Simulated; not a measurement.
Fm88+, configuration [Ne] 3s2. Method: scalar-relativistic Kohn-Sham, r2SCAN, spin-polarised, spherical densities, finite nucleus; meta-GGA in the generalised Kohn-Sham scheme; Fermi nuclear charge, rms radius 5.89 fm (estimated from 0.836 A^(1/3) + 0.57 fm); computed with a radial shooting solver on a logarithmic mesh with Libxc functionals.

Unscreened Slater integrals over Kohn-Sham orbitals (eV). They are taken over the spin-up orbitals.

integral,value
"F0(3s,3s)",200.92
"F0(3s,2p)",261.23
"G1(3s,2p)",28.605
"F0(3s,2s)",259.45
"G0(3s,2s)",23.402
"F0(3s,1s)",310.24
"G0(3s,1s)",18.476
"F0(2p,2p)",524.00
"F2(2p,2p)",245.46
"F0(2p,2s)",505.69
"G1(2p,2s)",296.87
"F0(2p,1s)",720.75
"G1(2p,1s)",133.23
"F0(2s,2s)",496.59
"F0(2s,1s)",715.98
"G0(2s,1s)",80.282
"F0(1s,1s)",2196.1

Time and hardware: the calculation behind this took 0.08 s on one thread (processor not recorded).
